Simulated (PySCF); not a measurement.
# (H2Ga-mu-OMe)2: computed shieldings and shifts

(H2Ga-mu-OMe)2, C2H10Ga2O2, point group C1.

Geometry:
| atom | x (Å) | y (Å) | z (Å) |
| --- | --- | --- | --- |
| Ga1 | -0.228 | 1.364 | 0.563 |
| H2 | -1.721 | 1.842 | 0.531 |
| H3 | 1.020 | 2.146 | 1.098 |
| O4 | -0.246 | -0.506 | 1.142 |
| C5 | -1.200 | -1.021 | 2.040 |
| Ga6 | 0.186 | -1.368 | -0.561 |
| H7 | 1.643 | -1.943 | -0.583 |
| H8 | -1.128 | -2.053 | -1.074 |
| O9 | 0.303 | 0.503 | -1.106 |
| C10 | 1.233 | 1.018 | -2.028 |
| H11 | -1.221 | -0.417 | 2.961 |
| H12 | -2.215 | -1.026 | 1.604 |
| H13 | -0.937 | -2.053 | 2.323 |
| H14 | 1.726 | 1.917 | -1.624 |
| H15 | 2.018 | 0.275 | -2.249 |
| H16 | 0.734 | 1.289 | -2.973 |

GIAO calculations in PySCF 2.14 on the PBE0-D3(BJ)/def2-SVP structure: isolated species, non-relativistic, equivalent atoms averaged; basis pcSseg-1 (pcSseg-2 on Ga).

**Question.** Give the isotropic shieldings (ppm) with B3LYP, PBE, PBE0.

**Answer.** 
```csv
atoms,environment,B3LYP,PBE,PBE0
Ga1/Ga6,"Ga bonded to 2 O, 2 H",1452,1397,1475
O4/O9,"oxygen bonded to C, 2 Ga",314.3,304.4,322.5
C5/C10,"carbon bonded to O, 3 H",123.9,123.5,129.7
H2/H3/H7/H8,hydrogen on a Ga bonded to 2 O,26.58,26.11,26.46
H11/H12/H13/H14/H15/H16,hydrogen on a carbon bonded to O,27.82,27.56,27.73
HOMO–LUMO gap (eV),–,6.72,4.99,7.17
```

**Question.** And the chemical shifts, against references computed in the same way?

**Answer.** 
| atoms | nucleus, reference | B3LYP | PBE | PBE0 |
| --- | --- | --- | --- | --- |
| Ga1/Ga6 | $^{71}$Ga, [Ga(H2O)6]3+ | 347 | 350 | 342 |
| O4/O9 | $^{17}$O, H2O | 19.7 | 30.3 | 12.0 |
| C5/C10 | $^{13}$C, TMS | 55.3 | 56.5 | 54.7 |
| H2/H3/H7/H8 | $^{1}$H, TMS | 4.80 | 5.09 | 4.81 |
| H11/H12/H13/H14/H15/H16 | $^{1}$H, TMS | 3.57 | 3.64 | 3.54 |

**Question.** Which part of the shielding of Ga1/Ga6 depends on the functional?

**Answer.** Diamagnetic: B3LYP 2643, PBE 2644, PBE0 2643 ppm; paramagnetic: B3LYP -1191, PBE -1246, PBE0 -1168 ppm. The diamagnetic part, set mainly by inner electrons, hardly moves; the paramagnetic part goes with low-lying magnetically allowed excitations and carries the spread.

**Question.** What couplings does PBE/pcJ-1 (pcSseg-1 on Ga) (without the spin–dipole term) give?

**Answer.** $^{1}J$(C5,H11) = 134.9, $^{1}J$(O4,C5) = 20.9, $^{2}J$(H2,H3) = 54.3, $^{2}J$(H11,H12) = -9.6, $^{2}J$(H2,O4) = -7.6, $^{2}J$(O4,H11) = -5.1 Hz (averaged over equivalent pairs; isotopes $^{13}$C, $^{1}$H, $^{17}$O).

Relativistic effects, spin–orbit coupling among them, are left out; they matter for Ga and for the light atoms bonded to it. Experimental scales use liquid or dissolved standards, which lie at an offset from isolated H2O (liquid H2O: subtract about 36 ppm).

Wall-clock times with 16 atoms in the input: B3LYP/pcSseg-1 Ga:pcSseg-2 NMR shielding, 2.1 min; PBE/pcJ-1 Ga:pcSseg-1 indirect spin-spin coupling, 2.7 min; PBE0/pcSseg-1 Ga:pcSseg-2 NMR shielding, 2.7 min; PBE/pcSseg-1 Ga:pcSseg-2 NMR shielding, 3.1 min. They ran on one thread of Intel Xeon at 2.5 GHz. The times give a sense of scale, and aren't a controlled comparison. The hosts were shared with other jobs.
